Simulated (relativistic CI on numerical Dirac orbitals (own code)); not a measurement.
# Line list: Forbidden lines, Bk LXVIII

Calculated at this level of theory: Dirac-Coulomb-Breit CI, KLI orbitals optimised for each configuration, a model potential for QED, unscaled Slater integrals (own radial code, finite nucleus).

CI space (outside the closed core [Ar]): 3d10 4s2, 3d10 4s 4p, 3d10 4p2, 3d10 4s 4d, 3d10 4s 4f, 3d10 4d2, 3d10 4p 4d, 3d10 4f2, 3d10 4p 4f, 3d10 4d 4f, 3d10 4s 5s, 3d10 4s 5p, 3d10 4s 5d, 3d10 4s 5f, 3d10 4s 5g, 3d10 4s 6s, 3d10 4s 6p, 3d10 4s 6d, 3d10 4s 6f, 3d9 4s2 4p, 3d10 4s 7s, 3d9 4s2 4d, 3d9 4s2 4f, 3d9 4s2 5s, 3d9 4s2 5p, 3d9 4s2 5d. Double excitations out of closed p, d and f shells are left out; levels of such configurations are missing from the list, as are those of other unlisted configurations, and high levels can miss mixing partners. These lack a partner that the ground configuration has and come out too high: 3d9 4s2 4p, 3d9 4s2 4d, 3d9 4s2 4f, 3d9 4s2 5s, 3d9 4s2 5p.

```
λ vac (Å)                  Lower                   Upper  Type   A (s⁻¹)  log gf
   2.9876      3d10 4s2 1S_0 [1]  3d9 4s2 4f 1D°_2 [156]    M2  1.70e+10   -3.94
   3.0059      3d10 4s2 1S_0 [1]   3d9 4s2 4d 3D_2 [150]    E2  5.44e+10   -3.43
   3.1901      3d10 4s2 1S_0 [1]   3d9 4s2 4d 1D_2 [138]    E2  1.96e+11   -2.82
   3.8401   3d10 4s 4p 3P°_2 [5]  3d9 4s2 4p 3D°_2 [134]    E2  3.00e+10   -3.48
   3.8421   3d10 4s 4d 3D_3 [11]   3d9 4s2 4d 3F_3 [152]    E2  2.57e+10   -3.40
   3.8449   3d10 4s 4p 3P°_2 [5]  3d9 4s2 4p 3F°_3 [131]    E2  1.73e+10   -3.57
   3.8569  3d10 4s 4f 3F°_2 [17]  3d9 4s2 4f 3H°_4 [161]    E2  2.71e+10   -3.26
   3.8616  3d10 4s 4f 1F°_3 [21]  3d9 4s2 4f 3H°_5 [165]    E2  2.80e+10   -3.16
   3.8641   3d10 4s 4d 1D_2 [12]   3d9 4s2 4d 3G_4 [148]    E2  2.74e+10   -3.26
   3.8644   3d10 4s 4p 3P°_1 [3]  3d9 4s2 4p 3F°_2 [111]    E2  2.57e+10   -3.54
   3.8747   3d10 4s 4p 1P°_1 [6]  3d9 4s2 4p 3F°_3 [131]    E2  2.50e+10   -3.40
   4.1480   3d10 4s 4p 3P°_2 [5]  3d9 4s2 4p 3D°_3 [124]    E2  2.26e+10   -3.39
   4.1511   3d10 4s 4d 3D_3 [11]   3d9 4s2 4d 3F_4 [139]    E2  2.50e+10   -3.24
   4.1547  3d10 4s 4f 3F°_4 [19]  3d9 4s2 4f 3G°_5 [158]    E2  2.60e+10   -3.13
   4.1583   3d10 4s 4p 3P°_2 [5]  3d9 4s2 4p 3F°_4 [121]    E2  3.73e+10   -3.06
   4.1603   3d10 4s 4p 3P°_0 [2]  3d9 4s2 4p 3P°_2 [103]    E2  2.23e+10   -3.54
   4.1634   3d10 4s 4d 3D_3 [11]   3d9 4s2 4d 3G_5 [136]    E2  3.78e+10   -2.97
   4.1705  3d10 4s 4f 3F°_4 [19]  3d9 4s2 4f 3H°_6 [155]    E2  3.63e+10   -2.91
   4.1715  3d10 4s 4f 3F°_3 [18]  3d9 4s2 4f 3H°_5 [149]    E2  3.55e+10   -2.99
   4.1757   3d10 4s 4p 3P°_1 [3]  3d9 4s2 4p 3F°_3 [104]    E2  3.65e+10   -3.18
```

Terms are leading LS components. Brackets give the number of a level in order of energy, since labels repeat. The list gives strong lines, with weight on those to low levels, among the lowest 172 of 202 levels, so that lines to higher ones, which can be the strongest, are missing. Levels whose partners in the same complex of configurations lie outside the list can be far off, and so can their lines. Rates are taken at the computed energies, electric ones in the length gauge.

At this charge energies of transitions that change n are usually good to better than 1 %, and those within a shell (Δn = 0) to a few per cent.

LS names give the leading component of a level, which can be under half, so a name can repeat, a term be missing and a line seem to break the LS rules.

Run time: the calculation behind this took 1.7 s of wall time on one thread of Arm Neoverse V2. The host was shared with other jobs, which can slow a run.
